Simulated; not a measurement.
Results of a calculation; reference values are marked as such.
Q: Species: Po+. Configuration: [Hg] 6p2.75 6d0.25 (fractional occupations, a model configuration). Code: a radial shooting solver on a logarithmic mesh with Libxc functionals. Model: Dirac Kohn-Sham, LDA (Slater exchange, Perdew-Wang correlation), spin-unpolarised, spherical densities, point nucleus; open shells are shared between the two j in proportion to 2j + 1. Some entries of the table are withheld. Estimate them.

orbital,occ.,eigenvalue (eV),r(max) (bohr)
1s1/2,2,-93052.03,0.009476
2s1/2,2,-16787.66,0.05549
2p1/2,2,-16139.49,0.04041
2p3/2,4,-13685.03,0.04837
3s1/2,2,-4080.512,0.1562
3p1/2,2,-3787.105,(1)
3p3/2,4,-3235.747,(2)
3d3/2,4,-2755.781,0.1249
3d5/2,6,-2639.297,0.1293
4s1/2,2,-955.3469,0.3501
4p1/2,2,-827.2979,0.3472
4p3/2,4,-690.2493,0.3796
4d3/2,4,-482.1669,0.3697
4d5/2,6,-456.5992,0.3794
4f5/2,6,-185.6460,0.3320
5s1/2,2,-180.9931,0.7532
4f7/2,8,-179.6637,0.3364
5p1/2,2,-135.7650,(3)
5p3/2,4,-108.3562,(4)
5d3/2,4,-44.7052,0.9818
5d5/2,6,-41.2290,1.011
6s1/2,2,(5),1.771
6p1/2,0.916667,-15.9735,2.039
6p3/2,1.83333,-13.0462,2.295
7s1/2,0,-5.6568,4.635
6d3/2,0.1,-4.0807,3.843
6d5/2,0.15,-3.9462,3.979
5f5/2,0,(6),8.975
5f7/2,0,(7),8.983

A: 
(1) 3p1/2 r(max) (bohr): 0.1453
(2) 3p3/2 r(max) (bohr): 0.1613
(3) 5p1/2 r(max) (bohr): 0.7858
(4) 5p3/2 r(max) (bohr): 0.8617
(5) 6s1/2 eigenvalue (eV): -25.9470
(6) 5f5/2 eigenvalue (eV): -1.2735
(7) 5f7/2 eigenvalue (eV): -1.2728

Timing: the run behind this took 0.31 s on one thread (processor not recorded).
